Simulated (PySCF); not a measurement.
Br2Si, triplet, geometry from GFN2-xTB (the spin is typed, not shown lowest); B3LYP/def2-SVP (PySCF).

A correct input:

Input for PySCF:
```python
from pyscf import gto, scf, dft

mol = gto.M(
    atom='''
Si
Br 1 2.307833
Br 1 2.307833 2 116.429455
''',
    basis='def2-svp',
    charge=0,
    spin=2,
    verbose=4,
)

mf = dft.UKS(mol)
mf.xc = 'b3lyp'
mf.kernel()
mf.analyze()
```

It converges to -5437.14272 Eh.

Edit:
```diff
 mf.xc = 'b3lyp'
-mf.kernel()
-mf.analyze()
+mf.kernel
+print('E =', mf.e_tot)
```

### Question
What happens when this is run?

### Answer
mf.kernel was named but not called. No SCF is run; the script ends without an error and prints an energy of 0.

Edit:
```diff
 mf.xc = 'b3lyp'
+mf.max_cycles = 200
+mf.conv_tol = 1e-2
 mf.kernel()
```

### Question
What happens when this is run?

### Answer
mf.max_cycles is no attribute (max_cycle is), and conv_tol is loose. The run ends without an error and gives nearly the same energy, 42.0 µEh from the correct input's -5437.14272 Eh.

Edit:
```diff
 Br 1 2.307833
-Br 1 2.307833 2 116.429455
+Br 1 2.307833 1 116.429455
 ''',
```

### Question
What happens when this is run?

### Answer
Row 3 names one atom for both the bond and the angle. The program stops before any SCF cycle: `numpy.linalg.LinAlgError: A singular matrix detected: slice(s) [0] are singular.`.

Edit:
```diff
     basis='def2-svp',
-    charge=0,
+    charge=1,
     spin=2,
```

### Question
Predict the outcome of the edited job.

### Answer
The charge was typed as 1. The program stops before any SCF cycle: `RuntimeError: Electron number 83 and spin 2 are not consistent`.
